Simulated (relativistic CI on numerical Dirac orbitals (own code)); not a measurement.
Radial Dirac CI calculation of Ni22+.

Command:

```sh
python run_levels.py task.json out
```

Input:

```
atom Ni  Z=28  charge=22  electrons=6
nucleus A=58  rms_radius_fm=3.7757
hamiltonian dirac-coulomb  breit=on  qed=on  c_scale=1
orbitals kli  potential=per-configuration
slater_scale 1
correlation none
mixing on
grid step=0.0125 r_max=4.9
scf mixing=0.7 start=green max_iterations=150 tolerance=2e-08 node_fill=0.05
configurations
  [He] 2s2 2p2
  [He] 2s 2p3
  [He] 2p4
  [He] 2p3 3s
  [He] 2p3 3p
end
```

Output:

```
SCF 1: [He] 2s2 2p2
 iter      energy (Ha)   residual   last orbital (Ha)
    1     -1095.506376   1.79e+00    -89.21296
    2     -1098.213265   4.84e-01    -77.46883
    3     -1098.429267   6.18e-03    -73.28157
    4     -1098.429249   9.23e-04    -73.24313
    5     -1098.429252   7.32e-06    -73.23576
    6     -1098.429252   1.87e-06    -73.23582
    7     -1098.429252   6.98e-09    -73.23582
SCF 2: [He] 2s 2p3
 iter      energy (Ha)   residual   last orbital (Ha)
    1     -1091.480591   1.86e+00    -89.21296
    2     -1094.543318   4.98e-01    -76.97287
    3     -1094.783181   1.02e-02    -72.62385
    4     -1094.783282   8.79e-04    -72.63721
    5     -1094.783283   1.39e-05    -72.62915
    6     -1094.783283   5.88e-07    -72.62927
    7     -1094.783283   2.81e-08    -72.62928
    8     -1094.783283   1.22e-11    -72.62928
SCF 3: [He] 2p4
 iter      energy (Ha)   residual   last orbital (Ha)
    1     -1086.613538   1.93e+00    -89.21296
    2     -1090.113139   5.10e-01    -76.48497
    3     -1090.377493   1.14e-02    -72.02925
    4     -1090.377745   1.34e-03    -72.04457
    5     -1090.377743   4.18e-05    -72.03423
    6     -1090.377743   8.73e-07    -72.03459
    7     -1090.377743   1.09e-08    -72.03460
SCF 4: [He] 2p3 3s
 iter      energy (Ha)   residual   last orbital (Ha)
    1     -1047.544558   1.81e+00    -36.61047
    2     -1050.021942   4.84e-01    -33.27611
    3     -1050.197568   7.51e-03    -32.08292
    4     -1050.198254   9.56e-04    -32.05692
    5     -1050.198210   1.59e-05    -32.05450
    6     -1050.198210   2.03e-07    -32.05449
      ... 2 steps not shown
SCF 5: [He] 2p3 3p
 iter      energy (Ha)   residual   last orbital (Ha)
    1     -1046.331246   1.81e+00    -36.11758
    2     -1048.943621   4.83e-01    -32.29511
    3     -1049.135163   7.56e-03    -30.95297
    4     -1049.135641   9.76e-04    -30.92811
    5     -1049.135612   1.32e-05    -30.92550
    6     -1049.135612   1.60e-07    -30.92549
    7     -1049.135612   3.61e-08    -30.92549
    8     -1049.135612   1.15e-10    -30.92549
orbital energies (Ha): 1s -351.7579  2s -77.0592  2p1/2 -74.0168  2p3/2 -73.2358
configuration averages (Ha): Dirac-Coulomb, Breit, QED
  2s2 2p2                      -1098.429252    0.408903    0.402860
  2s 2p3                       -1094.783283    0.414798    0.381471
  2p4                          -1090.377743    0.424568    0.360214
  2p3 3s                       -1050.198210    0.394213    0.365636
  2p3 3p                       -1049.135612    0.395754    0.359983
levels: no., configuration, term, J, E (cm-1), weight
   1 2s2 2p2                3P   0                0.0  0.87
   2 2s2 2p2                3P   1           110039.0  0.99
   3 2s2 2p2                3P   2           163033.9  0.69
   4 2s2 2p2                1D   2           326669.9  0.69
   5 2s2 2p2                1S   0           462165.9  0.84
   6 2s 2p3                 5S*  2           574612.5  0.94
   7 2s 2p3                 3D*  1           896971.3  0.79
   8 2s 2p3                 3D*  2           901598.4  0.78
   9 2s 2p3                 3D*  3           943173.1  1.00
  10 2s 2p3                 3P*  0          1066072.5  1.00
  11 2s 2p3                 3P*  1          1080706.2  0.77
  12 2s 2p3                 3P*  2          1107599.7  0.65
  13 2s 2p3                 3S*  1          1263565.7  0.74
  14 2s 2p3                 1D*  2          1318496.0  0.88
lowest total energy -1098.695558 Ha
end: converged
```

Against the reference input this run has: SCF mixing 0.7. The reference run ends at -1098.695558 Ha with Breit and QED terms. The change (SCF mixing 0.7) leaves the energy and the levels as they were.
